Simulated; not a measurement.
The numbers below are computed, except where a source is named.
Correlation energies from several functionals, in hartree. Species: Te4+ [Kr] 4d10 5s2; O+ [He] 2s2 2p3; Cu [Ar] 3d10 4s1. Level of theory: non-relativistic Kohn-Sham, PBE, spin-polarised, spherical densities, point nucleus (a radial shooting solver on a logarithmic mesh with Libxc functionals). Every spin shell is full or empty, so the densities are truly spherical. Functionals are evaluated on that one density, not self-consistently.

functional     Te4+        O+       Cu
PW92        -4.7786  -0.45912  -2.5436
PZ          -4.7778  -0.45207  -2.5387
Chachiyo    -4.7189  -0.44412  -2.5035
PBE         -2.6454  -0.18793  -1.3411
PBEsol      -2.9927  -0.22637  -1.5388
P86         -3.0005  -0.20572  -1.5246
PW91        -2.8647  -0.20900  -1.4562
AM05        -4.4560  -0.40993  -2.3404
OP (B88)    -2.4460  -0.20869  -1.3182
TPSS        -2.6481  -0.19315  -1.3438
revTPSS     -2.6768  -0.20089  -1.3666
SCAN        -2.6398  -0.18931  -1.3645
r2SCAN      -2.6552  -0.19053  -1.3720
B95         -3.2656  -0.20779  -1.5987
Tao-Mo      -2.5598  -0.16149  -1.2775

Time and hardware: 3 timed runs behind this took 0.09 to 0.2 s of wall time each, on one thread (processor not recorded).
